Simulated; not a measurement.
Consider the ligand exchange at the Sn–N bond: `[CH3][SnH]([F])[NH]C(C)(C)C` + CH₃SH → `C[S][SnH]([CH3])[F]` + tert-butylamine.

Gas-phase electronic energies from the program, PBE0-D4/def2-TZVP geometries. CCSD(T)/CBS is the MP2 limit (def2-TZVPP, def2-QZVPP) plus CCSD(T) − MP2 in def2-TZVPP, frozen cores. This one scheme is used for every species. DFT in def2-TZVPP. def2 core potentials past Kr. For Sn outer-core shells are correlated without core-valence functions, which leaves a few kJ/mol of doubt a bond. One conformer a species, not always the lowest.

```csv
level,ΔE (kJ/mol),difference from CCSD(T)/CBS
r2SCANh-D4,-68.9,-8.8
r2SCAN0-D4,-69.4,-9.3
CAM-B3LYP-D4,-62.3,-2.2
PBE0,-73.9,-13.8
r2SCANh,-71.0,-10.9
CAM-B3LYP,-66.9,-6.8
RPA@PBE/def2-TZVPP,-51.5,8.6
CCSD/def2-SVP,-58.8,1.3
HF/def2-QZVPP,-72.0,-11.9
SCS-MP2/def2-QZVPP,-59.7,0.4
CCSD(T)/CBS,-60.1,0
```

Largest T1 diagnostic among the species: 0.012.

In def2-TZVPP, CCSD(T) changes the Hartree–Fock value by +15.5 kJ/mol (the triples alone add +1.2 kJ/mol) and MP2 changes it by +13.9 kJ/mol. Leaving LDA and LC-ωPBE aside and taking each functional with its dispersion term where it has one, the values, not all of them listed here, spread over 7.8 kJ/mol, from HSE06-D4 to CAM-B3LYP-D4. LDA lies +7.6 kJ/mol from PBE without D4.

CCSD(T)/CBS has its own doubt, a few kJ/mol and more with outer-core shells, so smaller differences from it don't rank the levels.

Wall-clock times of runs on species here: PBE0-D4/def2-TZVP vibrational analysis (3 runs), 7.5 s to 5.1 min each. They ran on 2 to 4 threads of AMD EPYC 7R13 or Intel Xeon 6975P-C (where recorded), plus one NVIDIA H100 GPU for one of the runs. Some shared hosts and GPUs; development build.
